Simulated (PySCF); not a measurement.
In(Me)(OH)2(PH3) (CH8InO2P), SMILES P.[CH3][In]([OH])[OH] (of its parts, which are bonded in the computed structure), neutral, multiplicity 1.

Geometry: r2SCAN-D4/def2-SVP. The def2 effective core potentials stand for the cores of In; spin–orbit coupling is left out. Other conformers were not sampled.

These are r2SCAN-D4/def2-SVP (PySCF) values and carry that method's errors.

Frequencies are harmonic and unscaled.

Task: List the normal modes with their intensities. (An estimate is asked for; the answer gives what the named calculation found.)

Result: 
| mode | ν (cm⁻¹) | IR (km/mol) | moving atoms (share of kinetic energy) |
|---|---|---|---|
| 1 | 50 | 0.1 | H 92 % |
| 2 | 56 | 1.3 | O 30 %, H 27 %, P 19 %, C 19 % |
| 3 | 88 | 2.4 | O 46 %, H 15 %, C 15 %, P 15 %, In 8 % |
| 4 | 97 | 2.8 | C 33 %, H 28 %, O 26 %, In 12 % |
| 5 | 128 | 18.0 | O 55 %, H 27 % |
| 6 | 132 | 18.2 | P 49 %, In 31 %, H 12 %, O 8 % |
| 7 | 144 | 44.9 | O 56 %, P 21 %, H 12 % |
| 8 | 172 | 8.4 | H 76 %, O 19 % |
| 9 | 220 | 68.6 | H 93 % |
| 10 | 283 | 10.6 | H 87 %, P 10 % |
| 11 | 304 | 25.3 | H 89 % |
| 12 | 347 | 34.2 | H 90 %, P 8 % |
| 13 | 497 | 7.7 | C 67 %, H 17 %, O 12 % |
| 14 | 568 | 69.9 | O 82 %, In 14 % |
| 15 | 580 | 71.5 | O 80 %, In 15 % |
| 16 | 702 | 44.9 | H 87 %, C 12 % |
| 17 | 703 | 43.6 | H 84 %, C 15 % |
| 18 | 762 | 57.6 | H 91 % |
| 19 | 780 | 94.2 | H 91 % |
| 20 | 974 | 73.2 | H 92 % |
| 21 | 1093 | 19.8 | H 98 % |
| 22 | 1111 | 9.0 | H 98 % |
| 23 | 1166 | 0.2 | H 82 %, C 18 % |
| 24 | 1430 | 1.3 | H 95 % |
| 25 | 1433 | 2.0 | H 95 % |
| 26 | 2382 | 121.3 | H 97 % |
| 27 | 2465 | 11.6 | H 97 % |
| 28 | 2483 | 15.1 | H 96 % |
| 29 | 3052 | 7.8 | H 98 % |
| 30 | 3174 | 2.0 | H 90 %, C 10 % |
| 31 | 3177 | 2.5 | H 90 %, C 10 % |
| 32 | 3820 | 35.9 | H 94 % |
| 33 | 3843 | 30.9 | H 94 % |
